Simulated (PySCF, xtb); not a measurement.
The same groups moved round the core (silole cyano). Isolated molecules, 0 K electronic values unless said otherwise. Strings in code marks are SMILES.

Quantity: electronic energy of isomers of C5H5NSi relative to `N#C[SiH]1C=CC=C1`, in kJ/mol.

Level 1: B3LYP-D3(BJ)/def2-TZVP // B3LYP-D3(BJ)/def2-SVP (PySCF)
Level 2: PBE-D3(BJ)/def2-TZVP // B3LYP-D3(BJ)/def2-SVP (PySCF)
Level 3: HF/6-31G* // B3LYP-D3(BJ)/def2-SVP (PySCF)
Level 4: GFN2-xTB (xtb)

```tsv
species	level 1	level 2	level 3	level 4
`N#CC1=C[SiH2]C=C1`	37.33	30.65	45.8	-56.8
`N#CC1=CC=C[SiH2]1`	23.46	15.82	34.63	-73.5
```
